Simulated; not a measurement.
Compounds of Si with 4 ligands, in which OH is traded for OCH3. Quantity: electronic atomisation energy to ground-state atoms, in kcal/mol. Geometries: B3LYP-D3(BJ)/def2-TZVP minima from the program, one conformer each, not searched for the lowest. Correlated levels leave the core frozen unless marked. UHF or UKS for open shells. No spin-orbit coupling. Non-relativistic. CBS marks a two-point X^-3 extrapolation of the correlation energy; Hartree-Fock from the larger set. The bracket is a focal-point correction in the basis named. The first level has limits of its own: it lacks core correlation, which all-electron functionals hold.

```
n(OCH3)  species (SMILES)  RI-MP2/CBS(aug-cc-pV(T+d)Z,aug-cc-pV(Q+d)Z)+[CCSD(T)-MP2]/aug-cc-pV(T+d)Z  PBE/def2-TZVPD  PBE0-D4/def2-TZVPD (unnamed code + dftd4)
-------  ----------------  ----------------------------------------------------------------------------------  -----------------------  -----------------------------------
0            O[Si](O)(O)O                                                                               904.6                    899.2                                878.4
1           CO[Si](O)(O)O                                                                              1187.1                   1186.3                               1164.2
2          CO[Si](O)(O)OC                                                                                   ?                        ?                                    ?
3         CO[Si](O)(OC)OC                                                                              1748.6                   1757.2                               1732.5
```

Question: Fit a straight line through the known rows at each level by least squares, predict the withheld row (n(OCH3) = 2), and compare with the run.

Answer: 
- The known rows have mean n(OCH3) = 1.33333 and Σ(n(OCH3) - mean)² = 4.6667.
- RI-MP2/CBS(aug-cc-pV(T+d)Z,aug-cc-pV(Q+d)Z)+[CCSD(T)-MP2]/aug-cc-pV(T+d)Z: mean 1280.100, Σ(n(OCH3) - mean)(y - mean) = 1312.500, slope 281.248 kcal/mol a step; the line gives 1280.100 + (281.248)×(2 - 1.33333) = 1467.6; the run gives 1467.8, +0.2 from the line, whose largest residual on the known rows is 0.7.
- PBE/def2-TZVPD: mean 1280.900, Σ(n(OCH3) - mean)(y - mean) = 1334.300, slope 285.919 kcal/mol a step; the line gives 1280.900 + (285.919)×(2 - 1.33333) = 1471.5; the run gives 1471.7, +0.2 from the line, whose largest residual on the known rows is 0.7.
- PBE0-D4/def2-TZVPD: mean 1258.367, Σ(n(OCH3) - mean)(y - mean) = 1328.233, slope 284.619 kcal/mol a step; the line gives 1258.367 + (284.619)×(2 - 1.33333) = 1448.1; the run gives 1448.3, +0.2 from the line, whose largest residual on the known rows is 0.7.
- PBE minus the first level along the series: -5.4, -0.8, +3.9, +8.6 kcal/mol.
